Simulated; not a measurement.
# Ligand exchange: C2H8GeO2 + CH8O2Si2 → C2H8GeO3 + CH8OSi2

Species: C2H8GeO2 `C[CH2][GeH]([OH])[OH]`, singlet; CH8O2Si2 `C[SiH](O)[SiH2]O`, singlet; C2H8GeO3 `C[CH2][Ge]([OH])([OH])[OH]`, singlet; CH8OSi2 `C[SiH2][SiH2]O`, singlet. The partners trade H for OH: Ge–H and Si–OH bonds give way to Ge–OH and Si–H.

Shapes, held fixed at every level: PBE0-D4/def2-TZVP. Flexible molecules stand in one conformer, not always the lowest. Programs: an electronic-structure code. Electronic energies: no zero-point or thermal term.

**Question.** Estimate ΔE of this reaction.

**Answer.** MP2/def2-TZVPP gives ΔE = +28.4 kJ/mol; the levels span +28.4 to +32.7. The median of the levels is +30.4. No measured value is set beside it here. Relativity is left out for Ge. Outer-core shells of Ge are correlated, in sets that cover them unevenly.

| level | kind | ΔE (kJ/mol) |
| --- | --- | --- |
| HF/def2-TZVPP | Hartree–Fock | +30.7 |
| r2SCAN-D4/def2-TZVPP | meta-GGA | +30.4 |
| PBE0-D4/def2-TZVPP | global hybrid | +29.7 |
| wB97M-V/def2-TZVPP | range-separated hybrid | +32.7 |
| wB97X-V/def2-TZVPP | range-separated hybrid | +30.0 |
| B2PLYP/def2-TZVPP | double hybrid | +31.0 |
| MP2/def2-TZVPP | perturbation theory | +28.4 |

Run times: 25 timed runs behind this (inputs of 12 to 14 atoms) took 2.2 s to 4.4 min of wall time each (median 6.5 s), on 2 to 8 threads of various AMD EPYC and Arm Neoverse processors, plus one NVIDIA H100 GPU for 6 of the runs. The hosts and some GPUs were shared with other jobs. The program was a development build.
